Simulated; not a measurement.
Geometry optimisation, UKS PBE0-D4/def2-SVP.

input.yaml

```yaml
crystal:
  periodic: [false, false, false]
  atoms:
    - { symbol: Sn, position_ang: [0.000339, 0.0, -0.084668] }
    - { symbol: H, position_ang: [0.000101, 0.0, 1.651026] }
    - { symbol: H, position_ang: [1.62188, 0.0, -0.620003] }
    - { symbol: H, position_ang: [-0.810285, 1.404139, -0.620449] }
    - { symbol: H, position_ang: [-0.810285, -1.404139, -0.620449] }
    - { symbol: F, position_ang: [5.0e-05, 0.0, 3.756344] }
magnetization:
  spin_polarized: true
  initial_magnetization: 1
basis:
  gaussian: { orbitals: def2-SVP }
hamiltonian:
  xc: pbe0
  dispersion: d4
relax:
  f_tol: 0.03
  max_steps: 50
output:
  orbitals: {}
```

Launched with:

```bash
$ dft run input.yaml --threads 1 --pin off --max-ram 2048MiB --backend cpu --events-out ev --progress --plain --runs-dir out
```

Task: Where does it end, and by what steps?

Result: The run ended unconverged. The force dipped under the threshold on the way, but the program's further checks kept it going. After 49 steps the energy has fallen by 2.317 eV; H2 moved furthest, 1.23 Å. Parted: Sn1–H2 (1.74 → 3.02 Å). Joined: H2–F6 (2.11 → 0.93 Å).

```
step  energy less start (eV)  largest force component (eV/Å)  accepted
   0                  0.0000                           0.439       yes
   2                 -0.1938                           0.874       yes
   4                 -1.0805                           3.424       yes
   6                 -2.1949                           0.861       yes
   8                 -2.1703                           1.075        no
  10                 -2.2658                           0.120       yes
  12                 -2.2614                           0.778        no
  14                 -2.2651                           0.608        no
  16                 -2.2685                           0.343       yes
  18                 -2.2803                           0.123       yes
  20                 -2.2832                           0.238       yes
  22                 -2.2951                           0.035       yes
  24                 -2.2962                           0.172       yes
  26                 -2.2980                           0.170       yes
  28                 -2.2988                           0.052       yes
  30                 -2.2990                           0.018       yes
  32                 -2.2993                           0.113       yes
  34                 -2.2995                           0.006       yes
  36                 -2.2996                           0.005       yes
  38                 -2.3002                           0.027       yes
  40                 -2.2476                           1.969        no
  42                 -2.3014                           0.164       yes
  44                 -2.3032                           0.152       yes
  46                 -2.3084                           0.309       yes
  48                 -2.3125                           0.185       yes
  49                 -2.3166                           0.123       yes
```

```xyz
6
Properties=species:S:1:pos:R:3
Sn -0.172 0.168 -0.177
H -0.317 0.073 2.834
H 1.544 0.155 -0.238
H -0.775 1.357 -1.272
H -0.772 -1.385 -0.611
F 0.493 -0.367 2.925
```

The run took 2.2 min on 1 thread of Arm Neoverse V1 (shared host), peak memory 0.15 GiB.
